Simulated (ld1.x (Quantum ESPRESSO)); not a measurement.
**Configuration tests for In (Z = 49) (TM)**

ld1.x (Quantum ESPRESSO) 7.5 input, shortened:

```
&input
   title='In', zed=49., rel=2, dft='PBE', iswitch=3,
   config='[Kr] 4d10 4f-2 5s1.5 5p0', rel_dist='average'
 /
 &inputp
   pseudotype=2, tm=.true., lloc=0,
   nlcc=.false.
 /
4
5P  2  1   0.00   0.00  2.65  2.65  0.0
4D  3  2  10.00   0.00  1.15  1.15  0.0
4F  4  3  -2.00  -0.20  2.00  2.00  0.0
5S  1  0   1.50   0.00  2.25  2.25  0.0
 &test
   configts(1)='4d10 5s1.5 5p0'
 /
```

Open shells are filled in proportion to 2j + 1 (rel_dist='average').

Energies are relative to the spin-unpolarised reference configuration 4d10 5s1.5 5p0; without spin polarisation the order of configurations can differ from experiment.

```tsv
valence configuration	charge	ΔE all-electron (eV)	error AE − PS (meV)
4d10 5s2 5p1	0	-13.898	+11
4d10 5s2 5p0	+1	-8.524	+2.8
4d10 5s1 5p0	+2	10.711	+4.0
4d9 5s0 5p0	+4	95.414	-111
4d10 5s1 5p1	+1	-1.945	+1.0
4d9 5s2 5p2	0	4.390	-325
4d9 5s2 5p1	+1	11.210	-293
```

The calculation behind this took 2.2 s of wall time on one thread (processor not recorded).
